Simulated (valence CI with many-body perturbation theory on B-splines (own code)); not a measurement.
# Level structure of Cm63+

Computed by relativistic CI+MBPT: five valence electrons over a frozen Dirac-Fock core [Ar] 3d10, a basis of 11 s, 11 p, 10 d, 8 f, 5 g, 2 h functions for each j, with the one-electron correlation potential Σ1 (screened to all orders), the two-electron term Σ2, the three-electron term Σ3, Breit, model QED; selected single and double excitations, second order for the rest, scaled by the run's own slope (own B-spline code, finite nucleus).

No measured spectrum was set against this ion. As an estimate, large intervals hold to a few tenths of a per cent, small ones and those within an open d or f shell to about a per cent. Among the levels kept, up to 2000 cm⁻¹ of a level comes from second order outside the variational space, and about a tenth of that is noise between levels of different J, which matters for small intervals.

Levels 46 to 90 of 177, with energies above the lowest level, (4s^2 4p1/2^2 4p3/2) J=3/2. "Leading %" is the weight of the configuration and term that name the level; weights of strongly mixed levels are sums over their largest components and can fall short. In the jj column 3d3/2^4 stands for four electrons in 3d with j = 3/2.

```
No.  Configuration  Term     J  E (eV)  Leading %                     Leading jj   Second component
 46          4s4p⁴    ⁴P   3/2   932.3         79        4s 4p1/2 4p3/2^3 (95 %)      14 % 4s4p⁴ ²D
 47       4s²4p4d²   ⁴G°   7/2   938.3         47  4s^2 4p1/2 4d3/2 4d5/2 (88 %)  13 % 4s²4p4d² ²G°
 48       4s²4p4d²   ²D°   5/2   940.8         22  4s^2 4p1/2 4d3/2 4d5/2 (90 %)  18 % 4s²4p4d² ⁴F°
 49       4s²4p4d²   ²H°   9/2   942.1         46  4s^2 4p1/2 4d3/2 4d5/2 (80 %)  25 % 4s²4p4d² ²G°
 50       4s²4p4d²   ⁴D°   3/2   945.1         40  4s^2 4p1/2 4d3/2 4d5/2 (95 %)  19 % 4s²4p4d² ²D°
 51          4s4p⁴    ²D   5/2   945.4         66        4s 4p1/2 4p3/2^3 (95 %)      29 % 4s4p⁴ ⁴P
 52       4s²4p4d²   ⁴P°   1/2   947.2         48  4s^2 4p1/2 4d3/2 4d5/2 (98 %)  27 % 4s²4p4d² ⁴D°
 53          4s4p⁴    ²P   1/2   961.1         60        4s 4p1/2 4p3/2^3 (93 %)      33 % 4s4p⁴ ⁴P
 54          4s4p⁴    ²D   3/2   962.3         44        4s 4p1/2 4p3/2^3 (92 %)      43 % 4s4p⁴ ²P
 55       4s²4p²4f   ⁴G°   7/2   963.1         27  4s^2 4p1/2 4p3/2 4f5/2 (53 %)  11 % 4s²4p4d² ²F°
 56       4s²4p²4f   ⁴G°   5/2   963.4         34  4s^2 4p1/2 4p3/2 4f5/2 (78 %)  24 % 4s²4p²4f ²D°
 57       4s²4p²4f   ²G°   7/2   964.3         47  4s^2 4p1/2 4p3/2 4f5/2 (78 %)  13 % 4s²4p²4f ⁴G°
 58       4s²4p²4f   ²F°   5/2   966.2         24  4s^2 4p1/2 4p3/2 4f5/2 (49 %)  11 % 4s²4p4d² ⁴F°
 59       4s²4p²4f   ⁴F°   3/2   966.4         68  4s^2 4p1/2 4p3/2 4f5/2 (96 %)  14 % 4s²4p²4f ²D°
 60       4s²4p4d²   ²P°   3/2   974.5         20  4s^2 4p1/2 4d3/2 4d5/2 (74 %)  19 % 4s²4p4d² ⁴D°
 61       4s²4p²4f   ²H°   9/2   977.4         35  4s^2 4p1/2 4p3/2 4f5/2 (71 %)  28 % 4s²4p²4f ⁴G°
 62       4s²4p²4f   ²F°   5/2   978.1         33  4s^2 4p1/2 4p3/2 4f5/2 (61 %)  11 % 4s²4p²4f ⁴F°
 63       4s²4p²4f   ²D°   3/2   980.4         40  4s^2 4p1/2 4p3/2 4f5/2 (78 %)  24 % 4s²4p²4f ⁴D°
 64       4s²4p²4f   ²P°   1/2   981.8         62  4s^2 4p1/2 4p3/2 4f5/2 (98 %)  36 % 4s²4p²4f ⁴D°
 65       4s²4p²4f   ⁴D°   7/2   983.0         38  4s^2 4p1/2 4p3/2 4f7/2 (50 %)  16 % 4s²4p²4f ⁴G°
 66       4s²4p²4f   ⁴F°   9/2   990.2         44  4s^2 4p1/2 4p3/2 4f7/2 (95 %)  33 % 4s²4p²4f ⁴G°
 67       4s²4p²4f   ²D°   5/2   993.0         43  4s^2 4p1/2 4p3/2 4f7/2 (96 %)  35 % 4s²4p²4f ⁴D°
 68       4s²4p²4f   ²G°   7/2   993.9         34  4s^2 4p1/2 4p3/2 4f7/2 (64 %)  21 % 4s²4p²4f ⁴F°
 69       4s²4p²4f   ²H°  11/2   996.3         64  4s^2 4p1/2 4p3/2 4f7/2 (99 %)  35 % 4s²4p²4f ⁴G°
 70       4s²4p²4f   ²F°   7/2   996.3         62  4s^2 4p1/2 4p3/2 4f7/2 (72 %)  11 % 4s²4p²4f ²G°
 71       4s²4p²4f   ²G°   9/2   997.3         58  4s^2 4p1/2 4p3/2 4f7/2 (80 %)  14 % 4s²4p²4f ²H°
 72       4s²4p²4f   ²F°   5/2  1004.9         46  4s^2 4p1/2 4p3/2 4f7/2 (93 %)  33 % 4s²4p²4f ²D°
 73       4s²4p²4f   ²P°   3/2  1006.2         49  4s^2 4p1/2 4p3/2 4f7/2 (91 %)  35 % 4s²4p²4f ²D°
 74       4s4p²4d²    ⁴F   3/2  1013.8         43      4s 4p1/2^2 4d3/2^2 (98 %)   25 % 4s4p²4d² ⁶G
 75       4s4p²4d²    ⁴F   5/2  1021.7         23      4s 4p1/2^2 4d3/2^2 (96 %)   10 % 4s4p²4d² ⁶G
 76       4s²4p²4d    ²D   3/2  1026.3         30      4s^2 4p3/2^2 4d3/2 (91 %)   26 % 4s²4p²4d ⁴P
 77       4s²4p²4d    ⁴D   5/2  1027.3         26      4s^2 4p3/2^2 4d3/2 (94 %)   25 % 4s²4p²4d ²F
 78       4s²4p²4d    ²F   7/2  1028.1         43      4s^2 4p3/2^2 4d3/2 (98 %)   27 % 4s²4p²4d ²G
 79       4s²4p²4d    ⁴P   1/2  1028.4         46      4s^2 4p3/2^2 4d3/2 (91 %)   22 % 4s²4p²4d ²P
 80       4s4p²4d²    ⁴P   1/2  1032.4         43      4s 4p1/2^2 4d3/2^2 (95 %)   20 % 4s4p²4d² ⁶D
 81       4s²4p4d²   ⁴D°   7/2  1040.2         31      4s^2 4p1/2 4d5/2^2 (84 %)  16 % 4s²4p4d² ²F°
 82       4s²4p4d²   ²G°   9/2  1041.3         31      4s^2 4p1/2 4d5/2^2 (88 %)  24 % 4s²4p4d² ⁴G°
 83       4s²4p²4d    ²D   3/2  1041.4         70      4s^2 4p3/2^2 4d3/2 (96 %)   11 % 4s²4p²4d ⁴F
 84       4s²4p4d²   ²P°   3/2  1042.3         28      4s^2 4p1/2 4d5/2^2 (91 %)  23 % 4s²4p4d² ²D°
 85       4s²4p4d²   ²F°   5/2  1043.1         39      4s^2 4p1/2 4d5/2^2 (94 %)  25 % 4s²4p4d² ²D°
 86       4s²4p4d²   ²P°   1/2  1054.3         69      4s^2 4p1/2 4d5/2^2 (97 %)  20 % 4s²4p4d² ⁴D°
 87       4s²4p²4d    ²F   7/2  1087.5         50      4s^2 4p3/2^2 4d5/2 (99 %)   38 % 4s²4p²4d ⁴D
 88       4s²4p²4d    ⁴F   9/2  1088.8         64      4s^2 4p3/2^2 4d5/2 (99 %)   35 % 4s²4p²4d ²G
 89       4s²4p²4d    ²P   1/2  1096.1         60      4s^2 4p3/2^2 4d5/2 (97 %)   24 % 4s²4p²4d ²S
 90       4s4p²4d²    ⁴F   7/2  1098.7         25  4s 4p1/2^2 4d3/2 4d5/2 (88 %)   12 % 4s4p²4d² ⁶F
```

Where two levels of one J and parity lie close, their mixing, g and order are uncertain.

Time and hardware: a run of the calculation behind this needed 5.5 min of wall time on one thread of Arm Neoverse V1. The host was shared with other jobs.
